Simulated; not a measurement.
All-electron atom: Bi47+ in [Kr].

Method: Dirac Kohn-Sham, PBE, spin-unpolarised, spherical densities, finite nucleus; Fermi nuclear charge, rms radius 5.5211 fm; computed with a radial shooting solver on a logarithmic mesh with Libxc functionals.

Energy parts (hartree):
| part | energy |
|---|---|
| total | -20035.5043 |
| kinetic | 23660.1803 |
| electron-nucleus | -47416.6186 |
| Hartree | 4024.0800 |
| exchange-correlation | -303.1460 |

Orbitals (lengths in bohr, moments of r in powers of bohr; <r^-3> diverges for s and p1/2; r(90%) holds 90 % of the orbital's charge):
orbital  occ.  eigenvalue (hartree)  <1/r>  r(90%)      <r>  <r^-3>
1s1/2       2             -3411.708  103.2  0.0290  0.01580       -
2s1/2       2             -684.3502  25.60   0.103  0.06573       -
2p1/2       2             -661.3740  25.55  0.0901  0.05384       -
2p3/2       4             -576.0326  20.26   0.102  0.06285   24460
3s1/2       2             -228.3080  9.521   0.248   0.1688       -
3p1/2       2             -218.1344  9.432   0.240   0.1592       -
3p3/2       4             -198.3973  8.052   0.261   0.1747    6022
3d3/2       4             -182.0637  7.935   0.234   0.1513    1060
3d5/2       6             -177.8333  7.631   0.240   0.1560   861.7
4s1/2       2             -106.9312  4.545   0.481   0.3399       -
4p1/2       2             -102.4708  4.471   0.480   0.3354       -
4p3/2       4             -96.02497  4.001   0.511   0.3581    2028

The highest occupied level is 4p3/2 at -2613.0 eV. Summed over all electrons, <r^2> = 1.677 bohr^2, which gives a Langevin (diamagnetic) susceptibility term of -1.33 x 10^-6 cm^3/mol. The density falls to 0.001 e/bohr^3 at r = 0.91 bohr. For comparison, the ionisation energy in NIST's Atomic Spectra Database is 2641 eV (theoretical). In exact Kohn-Sham theory the highest level is minus the ionisation energy, but local and semilocal functionals leave it too shallow, through self-interaction and a potential that decays too fast; potentials with the right tail come closer. The electron density at the nucleus is 2.974e+06 e/bohr^3.

Run on one thread of a shared host, so times are rough (Arm Neoverse N1): 0.12 s of CPU time, 0.12 s wall, 14 iterations on 2189 mesh points.
